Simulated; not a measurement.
Question: The mean radii <r> (bohr) of the occupied orbitals of an atom or ion are listed with their occupations. Method: scalar-relativistic Kohn-Sham, BLYP, spin-polarised, spherical densities, finite nucleus; Fermi nuclear charge, rms radius of each element as measured or else 0.836 A^(1/3) + 0.57 fm; computed with a radial shooting solver on a logarithmic mesh with Libxc functionals.

orbital  occ.      <r>
1s down     1  0.01105
1s up       1  0.01105
2s up       1  0.04635
2s down     1  0.04635
2p up       3  0.04520
2p down     3  0.04520
3s up       1   0.1202
3s down     1   0.1202
3p up       3   0.1279
3p down     3   0.1278
3d up       5   0.1173
3d down     5   0.1173
4s up       1   0.2572
4s down     1   0.2572
4p up       3   0.2835
4p down     3   0.2835
4d up       5   0.2927
4d down     5   0.2927
4f up       7   0.2805
4f down     7   0.2805
5s up       1   0.5151
5s down     1   0.5150
5p up       3   0.5887
5p down     3   0.5885
5d up       5   0.6723
5d down     5   0.6722
6s up       1    1.088
6s down     1    1.090
6p up       3    1.334
6p down     3    1.337
5f up       7   0.8660
5f down     6   0.8674

Name the element and its charge. Open shells, if any, are filled with parallel spins first.

Answer: Z = 105, dubnium, charge +6: Db6+ in [Rn] 5f13. The 1s radius gives Z: for a bare nucleus <r> = (2 gamma + 1)/(2Z) with gamma = sqrt(1 - (Z/c)^2), 0.01088 bohr for Z = 105, and screening makes it slightly larger (0.01105 here). The occupations add up to 99, and the charge is Z minus that.

Run time: the calculation behind this took 0.34 s on one thread (processor not recorded).
